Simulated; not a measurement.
Program: an electronic-structure code.

Input file:

```yaml
accuracy: low
crystal:
  lattice:
    - [7.133492, 0.0, 0.0]
    - [0.0, 7.133492, 0.0]
    - [0.0, 0.0, 7.133492]
  atoms:
    - { symbol: O, position: [0.71794838, 0.7225554, 0.71481245] }
    - { symbol: C, position: [0.89636929, 0.75374877, 0.6821495] }
    - { symbol: O, position: [1.0287027, 0.64818977, 0.65874855] }
    - { symbol: H, position: [0.67127969, 0.58862737, 0.73937222] }
    - { symbol: H, position: [0.93009706, 0.9015008, 0.70133174] }
    - { symbol: O, position: [0.17524551, 0.20099844, 0.45990428] }
    - { symbol: C, position: [0.29487204, 0.04785071, 0.45828334] }
    - { symbol: O, position: [0.38646562, 0.00898541, 0.31714694] }
    - { symbol: H, position: [0.16206171, 0.25173208, 0.33553303] }
    - { symbol: H, position: [0.29720417, -0.01202244, 0.60669248] }
    - { symbol: O, position: [0.35248866, 0.2135145, 0.93025574] }
    - { symbol: C, position: [0.42907771, 0.36501517, 0.84550508] }
    - { symbol: O, position: [0.59107899, 0.40481209, 0.87898782] }
    - { symbol: H, position: [0.43568423, 0.16277962, 1.0310361] }
    - { symbol: H, position: [0.32875904, 0.42941168, 0.74252157] }
    - { symbol: "N", position: [0.45914223, 0.49634422, 0.34233841] }
    - { symbol: "N", position: [0.51441178, 0.63963782, 0.30588599] }
    - { symbol: "N", position: [-0.03518719, 0.51751418, 0.0798189] }
    - { symbol: "N", position: [0.11972681, 0.5222528, 0.07021499] }
    - { symbol: "N", position: [0.937156, -0.01790673, 0.1599923] }
    - { symbol: "N", position: [0.80639302, 0.06181233, 0.19021104] }
basis:
  ecutwfc: 420.0
kpoints:
  mp_grid: { grid: [1, 1, 1] }
hamiltonian:
  xc: pbe
  dispersion: d3bj
scf:
  occupations: { method: fermi_dirac, width: 0.02 }
  lower_state_search: "off"
  max_iter: 79
md:
  timestep: 4.5
  n_steps: 200
  ensemble: npt_langevin
  temperature: 400.0
  initial_velocities: maxwell_boltzmann
  seed: 727604
  friction: 0.02
  pressure: 0.0
  fix_cell: [shape]
```

Run as:

```bash
$ dft run input.yaml --threads 1 --pin off --max-ram 3072MiB --backend cpu --events-out ev --progress --plain --runs-dir out
```

Task: What happens?

Result: The calculation stopped without meeting its thresholds.

```
[...]
Error: did not converge after 79 iterations: dr2 = 2.15e-8 (threshold 2.10e-8), under the density mixer `msr1`, which `scf.mixing.algorithm: auto` chose by the deck's other keys (type `scf.mixing.algorithm: msr1` to keep it); raise `scf.max_iter`, which need not help a stalled SCF, or adjust the mixing (`scf.mixing`) or, under a smearing, its width (`scf.occupations.width`, in either direction: another width is another result); this run sums exchange and correlation on more points than the …
```

Of two timed runs behind this (inputs of 21 atoms; both unconverged or failed), the shorter lasted 40 s of wall time and the longer 3 min, on one thread of Arm Neoverse V1. The hosts were shared with other jobs. The program was a development build.
